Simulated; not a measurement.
Reactions of `ClC1([TeH])CO1`.

Isolated molecules relaxed with PBE0-D4/def2-TZVP; ΔE leaves out vibrations. CCSD(T)/CBS adds triple-zeta CCSD(T) − MP2 to the extrapolated MP2 energy (def2 sets, frozen cores). This one scheme is used for every species, atoms too. For atomizations the MP2-based limit and the directly extrapolated one differ by several kJ/mol either way, and by 10 to 25 for some Ge, Se and Sn compounds, so smaller differences from it don't rank the levels. DFT in def2-TZVPP. No spin–orbit coupling; open shells (•) take unrestricted orbitals. Spin–orbit coupling would lower the free atoms: a little for C, Cl, O; strongly for Te. def2 core potentials past Kr. For As, Br, Te outer-core shells are correlated without core-valence functions, so the limit isn't a true one: a few kJ/mol of doubt a bond, and 10 to 20 or more in all where bonds break to atoms. Scalar relativity is left out up to krypton. Each species was taken in one conformer, which may not be the lowest.

```
                                                       reaction  CCSD(T)/CBS(def2) (kJ/mol)
                  `ClC1([TeH])CO1` + PH₃ → `P[TeH]` + `ClC1CO1`                           ?
                       `ClC1([TeH])CO1` + H₂ → H₂Te + `ClC1CO1`                         -60
                  `ClC1([TeH])CO1` + HBr → `ClC1(Br)CO1` + H₂Te                          24
      `ClC1([TeH])CO1` + `FC1C=N1` → `FC1N=C1[TeH]` + `ClC1CO1`                           ?
                 `ClC1([TeH])CO1` + H–F → `FC1([TeH])CO1` + HCl                          10
                   `ClC1([TeH])CO1` + H–F → `FC1(Cl)CO1` + H₂Te                          28
       `ClC1([TeH])CO1` + `N[AsH2]` → `N[AsH][TeH]` + `ClC1CO1`                        -109
                `ClC1([TeH])CO1` → 2 C• + Cl• + 3 H• + O• + Te•                        2732
      `ClC1([TeH])CO1` + `C=CC=C` → `C=CC(=C)[TeH]` + `ClC1CO1`                         -13
`ClC1([TeH])CO1` + `NC[SiH2]F` → `NC([TeH])[SiH2]F` + `ClC1CO1`                           ?
```

(1) Fill in the missing values. (Best estimate.)

Largest T1 diagnostic: 0.013, for PH₃.

Results:

(1) Computed: `ClC1([TeH])CO1` + PH₃ → `P[TeH]` + `ClC1CO1`: -74.5 kJ/mol; `ClC1([TeH])CO1` + `FC1C=N1` → `FC1N=C1[TeH]` + `ClC1CO1`: -33.4 kJ/mol; `ClC1([TeH])CO1` + `NC[SiH2]F` → `NC([TeH])[SiH2]F` + `ClC1CO1`: -30.2 kJ/mol.

Wall-clock times of runs on species here (2 to 11 atoms): PBE0-D4/def2-TZVPP single point (20 runs), 0.05 to 7.5 s each on 2 to 4 threads; PBE0-D4/def2-TZVP relaxation (20 runs), 0.15 to 85 s each on 2 to 4 threads, plus one NVIDIA H100 GPU for one of the runs; CCSD(T)/def2-TZVPP single point (20 runs), 0.1 s to 5 min each on 2 to 4 threads, plus one NVIDIA H100 GPU for one of the runs; PBE0-D4/def2-TZVP vibrational analysis (18 runs), 0.15 s to 2.5 min each on 2 to 4 threads. They ran on various AMD EPYC, Arm Neoverse and Intel Xeon processors (where recorded). Some hosts and some GPUs were shared, so the times are rough. The program was a development build.
